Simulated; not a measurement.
Coulomb parameter of the 6d shell of the lawrencium ion Lr+ in the model configuration [Rn] 5f14 6d0.5 7s1.5, as a second difference U = [E(n + 0.5) + E(n - 0.5) - 2 E(n)] / (0.5)^2 with all orbitals relaxed. "Bare": the charge of the atom changes with n. "Screened": the 7s shell takes up the change at fixed total charge, which measures U(6d,6d) + U(7s,7s) - 2 U(6d,7s). All-electron calculation, scalar-relativistic Kohn-Sham, PBE, spin-unpolarised, spherical densities, finite nucleus; Fermi nuclear charge, rms radius 5.95 fm (estimated from 0.836 A^(1/3) + 0.57 fm). Program: a radial shooting solver on a logarithmic mesh with Libxc functionals.

case,configuration,E - E(n) (eV)
start,[Rn] 5f14 6d0.5 7s1.5,0.000
bare +0.5,[Rn] 5f14 6d1 7s1.5,-2.941
bare -0.5,[Rn] 5f14 7s1.5,4.823
screened +0.5,[Rn] 5f14 6d1 7s1,1.761
screened -0.5,[Rn] 5f14 7s2,-1.718

U(bare) = 7.530 eV, U(screened by 7s) = 0.172 eV, against the Slater integral F0(6d,6d) = 9.160 eV with frozen orbitals.

Time and hardware: 5 timed runs behind this took 0.24 to 0.27 s of wall time each (median 0.26 s), on one thread (processor not recorded).
